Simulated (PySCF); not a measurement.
Excitations are Tamm–Dancoff values on a coarser integration grid. The basis has no diffuse functions, so Rydberg states are missing or too high.

Cartesian coordinates (Å):
SMILES: c1cncc(-c2cccnc2)c1
```xyz
20

C     -2.9928    -0.7248     0.0478
C     -3.3951     0.2354    -0.8853
N     -2.5379     1.0476    -1.5084
C     -1.2434     0.9333    -1.2185
C     -0.7186     0.0145    -0.2889
C      0.7329    -0.0522    -0.0135
C      1.5364     1.0988     0.0258
C      2.8992     0.9717     0.2874
C      3.4217    -0.3057     0.5101
N      2.6763    -1.4128     0.4729
C      1.3764    -1.2841     0.2151
C     -1.6372    -0.8331     0.3514
H     -3.7308    -1.3656     0.5348
H     -4.4553     0.3525    -1.1376
H     -0.5623     1.5947    -1.7666
H      1.0909     2.0848    -0.1247
H      3.5475     1.8494     0.3308
H      4.4876    -0.4378     0.7289
H      0.7967    -2.2132     0.1639
H     -1.2923    -1.5534     1.0967
```
Charge 0, multiplicity 1.

Task: Predict the total energy, LUMO, S1 excitation (TDA), dipole moment and brightest of the four lowest singlets (TDA) from TPSSh-D3(BJ)/def2-TZVP // B3LYP-D3(BJ)/def2-SVP (PySCF).

Result: 
```yaml
total_energy: -495.6132 Ha
LUMO: -1.86 eV
S1 excitation (TDA): 4.20 eV
dipole_moment: 1.23 D
brightest of the four lowest singlets (TDA): 4.56 eV
```
